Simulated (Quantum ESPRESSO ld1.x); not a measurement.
The californium ion Cf52+, configuration [Kr] 4d10. Method: scalar-relativistic Kohn-Sham, revPBE, spin-unpolarised, spherical densities, point nucleus; computed with ld1.x of Quantum ESPRESSO 7.5.

Normalised radial functions P(r) = r R(r), r in bohr:

r,2p,3s
0.0009331,0.0449,0.6664
0.001177,0.0647,0.7590
0.001496,0.0943,0.8605
0.001902,0.1372,0.9634
0.002418,0.1992,1.0609
0.003073,0.2880,1.1425
0.003876,0.4093,1.1922
0.004927,0.5845,1.1933
0.006264,0.8261,1.1182
0.007963,1.1511,0.9385
0.01012,1.5739,0.6284
0.01277,2.0798,0.1929
0.01623,2.6873,-0.3808
0.02063,3.3297,-1.0117
0.02623,3.9092,-1.5621
0.03334,4.2843,-1.8280
0.04205,4.3088,-1.6077
0.05345,3.8903,-0.7635
0.06795,3.0592,0.5969
0.08638,2.0225,2.0484
0.1098,1.0751,2.9843
0.1396,0.4344,2.9862
0.1761,0.1305,2.2090
0.2238,0.0246,1.1666
0.2845,0.0027,0.4211
0.3617,0.0001,0.0962
0.4598,0.0000,0.0125
0.5799,0.0000,0.0009
0.7371,0.0000,0.0000
0.9371,0.0000,0.0000

2p: eigenvalue -23660 eV, 0 radial nodes, <r> = 0.0494 bohr, 90 % of the charge inside 0.0809 bohr. 3s: eigenvalue -9262.8 eV, 2 radial nodes at r = 0.0139, 0.0616 bohr, <r> = 0.133 bohr, 90 % of the charge inside 0.196 bohr.

Cost: the calculation behind this took 0.8 s of wall time on one thread of Intel Xeon at 2.6 GHz. The host was shared, so the time is rough.
